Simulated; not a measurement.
Reactions of F2GaHO, SMILES `[OH][Ga]([F])[F]`.

Isolated molecules relaxed with PBE0-D4/def2-TZVP; ΔE leaves out vibrations. CCSD(T)/CBS adds triple-zeta CCSD(T) − MP2 to the extrapolated MP2 energy (def2 sets, frozen cores). This one scheme is used for every species, atoms too. DFT in def2-TZVPP. No spin–orbit coupling; open shells (•) take unrestricted orbitals. Spin–orbit coupling would lower the free atoms: a little for F, O; clearly for Ga. Elements past krypton have def2 core potentials. Bonds to Br, Ga, I, Zn are less sure, by a few kJ/mol each and by 10 to 20 or more in all where they break to atoms, as the def2 sets lack core-valence functions. Scalar relativity is left out up to krypton. Each species was taken in one conformer, which may not be the lowest. Close contacts that the SMILES don't draw, and that count in the energies: Ga···S 2.62 Å in `S[CH2][GaH2]`.

```json
{"reaction": "`[OH][Ga]([F])[F]` → 2 F• + Ga• + H• + O•", "MP2/CBS(def2) (kcal/mol)": "453.2", "HF/CBS(def2) (kcal/mol)": "287.8", "CCSD/CBS(def2) (kcal/mol)": "419.1", "PBE0-D4 (kcal/mol)": "414.3", "CCSD(T)/CBS(def2) (kcal/mol)": "428.3"}
{"reaction": "`[OH][Ga]([F])[F]` + `CC(=O)Br` → `[F][Ga]([F])[Br]` + `CC(=O)O`", "MP2/CBS(def2) (kcal/mol)": "-22.4", "HF/CBS(def2) (kcal/mol)": "-32.7", "CCSD/CBS(def2) (kcal/mol)": "-25.6", "PBE0-D4 (kcal/mol)": "-26.8", "CCSD(T)/CBS(def2) (kcal/mol)": "-24.1"}
{"reaction": "`[OH][Ga]([F])[F]` + `CNC` → `C[N](C)[Ga]([OH])[F]` + H–F", "MP2/CBS(def2) (kcal/mol)": "4.3", "HF/CBS(def2) (kcal/mol)": "14.4", "CCSD/CBS(def2) (kcal/mol)": "5.9", "PBE0-D4 (kcal/mol)": "7.3", "CCSD(T)/CBS(def2) (kcal/mol)": "5.2"}
{"reaction": "`[OH][Ga]([F])[F]` + HI → `[F][Ga]([F])[I]` + H₂O", "MP2/CBS(def2) (kcal/mol)": "-19.2", "HF/CBS(def2) (kcal/mol)": "-17.5", "CCSD/CBS(def2) (kcal/mol)": "-18.1", "PBE0-D4 (kcal/mol)": "-19.1", "CCSD(T)/CBS(def2) (kcal/mol)": "-18.1"}
{"reaction": "`[OH][Ga]([F])[F]` + `S[CH2][GaH2]` → `[F][Ga]([F])[SH]` + `O[CH2][GaH2]`", "MP2/CBS(def2) (kcal/mol)": "12.2", "HF/CBS(def2) (kcal/mol)": "3.6", "CCSD/CBS(def2) (kcal/mol)": "8.7", "PBE0-D4 (kcal/mol)": "7.6", "CCSD(T)/CBS(def2) (kcal/mol)": "9.9"}
{"reaction": "`[OH][Ga]([F])[F]` + H₂S → `[OH][Ga]([F])[SH]` + H–F", "MP2/CBS(def2) (kcal/mol)": "-6.5", "HF/CBS(def2) (kcal/mol)": "0.3", "CCSD/CBS(def2) (kcal/mol)": "-5.2", "PBE0-D4 (kcal/mol)": "-6.1", "CCSD(T)/CBS(def2) (kcal/mol)": "-5.8"}
{"reaction": "`[OH][Ga]([F])[F]` → F• + `[OH][Ga][F]`•", "MP2/CBS(def2) (kcal/mol)": "136.8", "HF/CBS(def2) (kcal/mol)": "89.9", "CCSD/CBS(def2) (kcal/mol)": "127.2", "PBE0-D4 (kcal/mol)": "121.2", "CCSD(T)/CBS(def2) (kcal/mol)": "129.3"}
{"reaction": "`[OH][Ga]([F])[F]` + CH₃SH → `C[S][Ga]([F])[F]` + H₂O", "MP2/CBS(def2) (kcal/mol)": "-10.1", "HF/CBS(def2) (kcal/mol)": "-5.7", "CCSD/CBS(def2) (kcal/mol)": "-9.4", "PBE0-D4 (kcal/mol)": "-10.7", "CCSD(T)/CBS(def2) (kcal/mol)": "-9.9"}
{"reaction": "`[OH][Ga]([F])[F]` + `C[N](C)[Zn][Br]` → `C[N](C)[Ga]([OH])[F]` + `[F][Zn][Br]`", "MP2/CBS(def2) (kcal/mol)": "-8.2", "HF/CBS(def2) (kcal/mol)": "-8.5", "CCSD/CBS(def2) (kcal/mol)": "-9.7", "PBE0-D4 (kcal/mol)": "-6.5", "CCSD(T)/CBS(def2) (kcal/mol)": "-9.2"}
{"reaction": "`[OH][Ga]([F])[F]` + H₂ → `[F][GaH][F]` + H₂O", "MP2/CBS(def2) (kcal/mol)": "6.2", "HF/CBS(def2) (kcal/mol)": "2.9", "CCSD/CBS(def2) (kcal/mol)": "3.7", "PBE0-D4 (kcal/mol)": "3.3", "CCSD(T)/CBS(def2) (kcal/mol)": "4.6"}
```

Largest T1 diagnostic: 0.018, for `[OH][Ga][F]`•.

Wall times of runs on species here (2 to 13 atoms): PBE0-D4/def2-TZVPP single point (22 runs), 0.05 to 9 s each on 2 to 4 threads, plus one NVIDIA H100 GPU for 2 of the runs; PBE0-D4/def2-TZVP relaxation (22 runs), 0.15 to 87 s each on 2 to 4 threads, plus one NVIDIA H100 GPU for 2 of the runs; CCSD(T)/def2-TZVPP single point (20 runs), 0.1 s to 2.8 min each on 2 to 4 threads, plus one NVIDIA H100 GPU for 2 of the runs; PBE0-D4/def2-TZVP vibrational analysis (20 runs), 0.15 s to 6.3 min each on 2 to 4 threads, plus one NVIDIA H100 GPU for one of the runs. They ran on various AMD EPYC, Arm Neoverse and Intel Xeon processors (where recorded). Some hosts and some GPUs were shared, and the program was a development build.
